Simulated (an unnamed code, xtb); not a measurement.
**Isomers of C2HGeN in order of energy**

3 gas-phase structures of C2HGeN, found in a search over its isomers (lower ones may exist). Each was relaxed with GFN2-xTB:

A. `C#C[N+]#[Ge-]`, a singlet
B. `N#C[CH]=[Ge]`, a singlet
C. `N=C=[C]=[Ge]`, a singlet

Question: Estimate their order in r2SCAN-D4/def2-SVP energy at these geometries, lowest first.

Answer: Calculated order at r2SCAN-D4/def2-SVP: A (0.0), B (1.4), C (2.2) kcal/mol. Less than 1 kcal/mol parts B and C, so the order within that pair means little. CCSD(T)/def2-TZVPP after further relaxation puts B lowest instead.

Energies above the lowest of each column, in kcal/mol; the last columns are at B3LYP/6-31G* geometries:

```csv
structure,GFN2-xTB,HF/STO-3G,r2SCAN-D4/def2-SVP,B3LYP/6-31G*,CCSD(T)/def2-TZVPP
A,0.0,0.0,0.0,3.2,5.6
B,26.1,6.4,1.4,0.0,0.0
C,26.6,45.6,2.2,5.8,11.4
```

CCSD(T)/def2-TZVPP puts B lowest; GFN2-xTB picks A, HF/STO-3G picks A, r2SCAN-D4/def2-SVP picks A. CCSD(T)/def2-TZVPP orders those it was run on as B (0.0), A (5.6), C (11.4) kcal/mol. Large T1 diagnostics make some coupled-cluster values less sure.

Programs: unnamed code, xtb 6.7.1 (Pople sets with spherical d functions).

Wall times with 5 atoms in the input: unnamed code (15 runs), 0.2 to 67 s each. They ran on one thread of Arm Neoverse V1. Each time covers all that its run computed. The hosts were shared, so the times are rough. The unnamed code was a development build.
